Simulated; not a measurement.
Cu(PMe2H)H (C₂H₈CuP). Charge 0, multiplicity 1. Geometry PBE-D4/def2-SVP, basis def2-TZVP.

| run | HOMO (eV) | LUMO (eV) |
| --- | --- | --- |
| A | -5.35 | -0.64 |
| B | -5.87 | -0.38 |
| C | -8.17 | 1.28 |
| D | -5.98 | -0.21 |
| E | -4.78 | -1.11 |
| F | -4.84 | -1.21 |

Task: The runs used BLYP, PBE, PBE0, r2SCAN0, r2SCANh, ωB97M-V. Estimate which is which.

Result: A r2SCANh (10 % exact exchange); B PBE0 (25 % exact exchange); C ωB97M-V (range-separated); D r2SCAN0 (25 % exact exchange); E BLYP (0 % exact exchange); F PBE (0 % exact exchange). Exact exchange lowers occupied and raises empty levels; among semilocal functionals meta-GGAs tend to open the gap a little, and such runs are hard to tell apart. The gap grows from 3.63 eV (PBE) to 9.46 eV (ωB97M-V).

Cost: 6 timed runs behind this (inputs of 12 atoms) took 2.1 to 9.5 s of wall time each (median 3.9 s), on 4 threads of Arm Neoverse V1. The hosts were shared, and the program was a development build.
